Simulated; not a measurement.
All-electron atom: the zirconium ion Zr4+ in [Kr].

All-electron calculation, scalar-relativistic Kohn-Sham, AM05, spin-polarised, spherical densities, point nucleus. Program: a radial shooting solver on a logarithmic mesh with Libxc functionals.

Energy parts (eV):
| part | energy |
|---|---|
| total | -97742.309 |
| kinetic | 100481.281 |
| electron-nucleus | -233923.343 |
| Hartree | 38663.979 |
| exchange-correlation | -2964.226 |

Orbitals (lengths in bohr, moments of r in powers of bohr; <r^-3> diverges for s and p1/2):
| orbital | occ. | eigenvalue (eV) | <r^-3> | <r> |
|---|---|---|---|---|
| 1s | 2 | -17843.90 | - | 0.03710 |
| 2s | 2 | -2510.309 | - | 0.1628 |
| 2p | 6 | -2244.296 | 2150 | 0.1418 |
| 3s | 2 | -446.6586 | - | 0.4589 |
| 3p | 6 | -360.0294 | 346.5 | 0.4623 |
| 3d | 10 | -217.6560 | 45.15 | 0.4521 |
| 4s | 2 | -95.5187 | - | 1.189 |
| 4p | 6 | -72.7813 | 49.32 | 1.314 |
| 4d | 0 | -40.3599 | 4.124 | 1.698 |
| 5s | 0 | -32.9677 | - | 2.705 |

The highest occupied level is 4p at -72.781 eV. Summed over all electrons, <r^2> = 19.64 bohr^2, which gives a Langevin (diamagnetic) susceptibility term of -15.6 x 10^-6 cm^3/mol. The density falls to 0.001 e/bohr^3 at r = 2.89 bohr.

Time and hardware: the calculation behind this needed 0.23 s on one thread (processor not recorded).
